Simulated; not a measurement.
Gas-phase electronic energies from the program, PBE0-D4/def2-TZVP geometries. CBS: MP2 limit from def2 TZ/QZ plus the TZ coupled-cluster correction, frozen cores. Double bonds are as drawn, so ΔE can hold a change between cis and trans. Functionals use def2-TZVPP. One conformer a species, not always the lowest.

`B[SiH2]C=N` + `C/C=C(\N)O` → `N=C[SiH2]N` + `B/C(O)=C/C`  (formal exchange of groups at the Si–B bond)

`B[SiH2]C=N`:

Z-matrix (Å, degrees):
```
Si
C 1 1.897
B 1 2.006 2 112.2
H 1 1.490 2 106.5 3 -127.3
H 1 1.496 2 108.4 3 115.8
N 2 1.268 1 126.1 3 122.7
H 2 1.098 1 118.0 3 -56.3
H 3 1.196 1 119.7 2 40.2
H 3 1.195 1 122.6 2 -141.7
H 6 1.023 2 111.3 1 0.8
```

`C/C=C(\N)O`:

Z-matrix (Å, degrees):
```
C
C 1 1.491
H 1 1.096 2 112.5
H 1 1.094 2 111.0 3 119.4
H 1 1.094 2 112.4 3 -121.2
C 2 1.333 1 125.5 3 105.1
H 2 1.083 1 118.4 3 -74.8
O 6 1.362 2 120.5 1 172.2
N 6 1.394 2 127.2 1 -9.4
H 8 0.964 6 107.4 2 146.0
H 9 1.012 6 113.1 2 125.2
H 9 1.008 6 113.6 2 -2.1
```

`N=C[SiH2]N`:

```xyz
10

N     0.293   -1.822   -0.172
C     0.925   -0.748   -0.419
Si    0.117    0.921   -0.029
N    -1.454    0.835    0.649
H     0.839   -2.648   -0.429
H     1.937   -0.759   -0.860
H     0.054    1.677   -1.309
H     1.018    1.627    0.922
H    -2.192    0.466    0.068
H    -1.538    0.451    1.579
```

`B/C(O)=C/C`:

Cartesian coordinates in Å:
```
B 1.990 0.334 0.301
C 0.525 -0.073 0.393
O 0.029 -0.752 1.475
C -0.323 0.237 -0.612
C -1.767 -0.094 -0.660
H 2.379 0.925 -0.661
H 2.754 0.063 1.188
H 0.750 -0.893 2.093
H 0.108 0.774 -1.450
H -2.087 -0.627 0.234
H -2.366 0.816 -0.763
H -1.991 -0.710 -1.538
```

| level | ΔE (eV) |
| --- | --- |
| ωB97M-V | -1.54 |
| PBE | -1.36 |
| r2SCAN | -1.48 |
| HF/def2-TZVPP | -1.55 |
| MP2/def2-TZVPP | -1.61 |
| SCS-MP2/def2-TZVPP | -1.59 |
| HF/def2-QZVPP | -1.57 |
| HF/CBS(def2) | -1.57 |

(1) What does CCSD(T)/CBS give? (Estimate.)

Largest T1 diagnostic among the species: 0.014.

Answers

(1) The calculation gave: -1.55 eV. The listed levels differ from it by 0.01, 0.19, 0.07, 0.00, -0.06, -0.04, -0.02, -0.02 eV.

From PBE to PBE0 (25 % exact exchange), in def2-TZVPP and without D4, ΔE moves by −0.03 eV.

CCSD(T)/CBS has its own doubt, a few kJ/mol and more with outer-core shells, so smaller differences from it don't rank the levels.

Wall times of runs on species here (10 to 12 atoms): PBE0-D4/def2-TZVPP single point (4 runs), 2.1 to 3.4 s each on 2 to 4 threads; B97M-V/def2-TZVPP single point (2 runs), 10 to 11 s each on 2 threads; wB97M-V/def2-TZVPP single point (4 runs), 7.5 to 14 s each on 2 to 4 threads; PBE0-D4/def2-TZVP relaxation (4 runs), 21 to 96 s each on 2 to 4 threads; CCSD(T)/def2-TZVPP single point (4 runs), 63 s to 2.7 min each on 2 to 4 threads; PBE0-D4/def2-TZVP vibrational analysis (2 runs), 2 to 2.3 min each on 2 threads. They ran on various AMD EPYC and Arm Neoverse processors. The hosts were shared with other jobs. The program was a development build.
